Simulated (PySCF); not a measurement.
# Lr: excitation energy

Lr [Rn] 5f14 7s2 7p1 (2P) → Lr [Rn] 5f14 7s1 7p2 (4P), as a difference of total energies. Calculation: PySCF 2.14, in cc-pVDZ-X2C (9s8p6d4f1g, 100 functions); the spin-free X2C one-electron Hamiltonian (Gaussian nucleus). Correlated levels: valence: [Xe] 4f14 5d10 frozen; valence and next inner shell: [Kr] 4d10 4f14 frozen. The calculations carry no spin-orbit coupling.

```tsv
method	excitation energy (cm⁻¹)
UHF	21844
LDA	33095
PBE	31544
PBE0	30066
r2SCAN	28778
PBEsol	31184
B2PLYP	32548
M06-L	33165
MP2 (valence)	30694
SCS-MP2 (valence)	31176
MP2 (valence and next inner shell)	30870
SCS-MP2 (valence and next inner shell)	31338
```

Spin-orbit coupling is strong in these open shells (close to jj coupling). The scalar numbers leave it out and a first-order estimate fails, so it can dominate the gap to the real levels.
